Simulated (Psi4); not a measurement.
Psi4 was given this input:
```
memory 2 GB

molecule mol {
-1 1
  C     0.017882   -0.126888   -1.227557
  C     0.012039   -0.079027   -0.004614
  H     0.100932   -0.678824   -2.129085
  O    -0.035057    0.239289    1.190263
}

set basis def2-tzvpp
set reference rhf
set freeze_core true

energy('mp2')
print_variables()
```

Task: Estimate the nuclear repulsion energy that MP2/def2-TZVPP (Psi4) returns for this input.

Result: 52.1364 Eh

Task: What is the computed number of basis functions (MP2/def2-TZVPP)?

Result: 107

Task: What is the computed MP2 correlation energy (MP2/def2-TZVPP)?

Result: -0.5520 Eh

Task: What is the computed total energy (MP2/def2-TZVPP)?

Result: -151.7290 Eh

def2-TZVPP has no diffuse functions, so the electronic energies of this anion would fall further in a basis augmented with them.
